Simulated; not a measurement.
The numbers below are computed, except where a source is named.
Species: Fm XXXVIII. Configuration: [Kr] 4d10 4f14 5s2 5p1. Level of theory: scalar-relativistic Kohn-Sham, SCAN, spin-polarised, spherical densities, finite nucleus; open shells are filled with parallel spins first (spin-orbit coupling, left out, can overturn this in heavy ions); meta-GGA in the generalised Kohn-Sham scheme; Fermi nuclear charge, rms radius 5.89 fm (estimated from 0.836 A^(1/3) + 0.57 fm) (a radial shooting solver on a logarithmic mesh with Libxc functionals).

Radial electron density D(r) = 4 pi r^2 rho(r):

r (bohr),D(r) (e/bohr),spin D(r)
0.0005693,17.33,-0.0000928
0.000647,20.39,-0.000104
0.0007413,24.17,-0.000115
0.0008425,28.28,-0.000122
0.0009576,32.97,-0.000124
0.001088,38.31,-0.000117
0.001237,44.33,-0.0000955
0.001417,51.52,-0.0000455
0.001611,59.05,0.0000409
0.001831,67.29,0.000186
0.002081,76.19,0.000420
0.002365,85.66,0.000786
0.002688,95.53,0.00135
0.003079,106.2,0.00225
0.0035,116.1,0.00354
0.003977,125.5,0.00542
0.004521,133.8,0.00814
0.005138,140.8,0.0120
0.005886,146.0,0.0179
0.00669,148.6,0.0257
0.007604,148.6,0.0364
0.008642,146.3,0.0507
0.009822,142.0,0.0694
0.01125,136.3,0.0952
0.01279,131.5,0.125
0.01454,128.6,0.159
0.01652,129.6,0.197
0.01878,135.4,0.235
0.02151,147.3,0.268
0.02445,162.7,0.286
0.02779,179.3,0.282
0.03158,193.2,0.250
0.0359,200.5,0.189
0.0408,198.7,0.109
0.04674,187.5,0.0304
0.05312,172.6,-0.00236
0.06038,160.6,0.0380
0.06862,157.8,0.162
0.07799,166.1,0.338
0.08936,182.2,0.498
0.1016,193.8,0.519
0.1154,191.9,0.372
0.1312,174.2,0.129
0.1491,148.5,-0.0197
0.1708,127.5,0.121
0.1942,123.1,0.528
0.2207,131.0,0.938
0.2508,139.3,0.991
0.285,135.1,0.575
0.3266,113.3,0.0342
0.3712,83.61,0.0467
0.4218,55.13,0.860
0.4794,33.80,2.01
0.5449,19.81,2.72
0.6193,10.94,2.56
0.7096,5.110,1.71
0.8064,2.047,0.858
0.9166,0.6354,0.313
1.042,0.1455,0.0818
1.184,0.02355,0.0148
1.356,0.002213,0.00154
1.542,0.0001514,0.000115

D(r) has 4 maxima, at r = 0.00713, 0.0374, 0.107, 0.259 bohr, and minima at 0.0151, 0.0665, 0.188 bohr, inside which lie 1.82, 10.72, 30.45 electrons.

Run time: the run behind this took 0.26 s of wall time on one thread (processor not recorded).
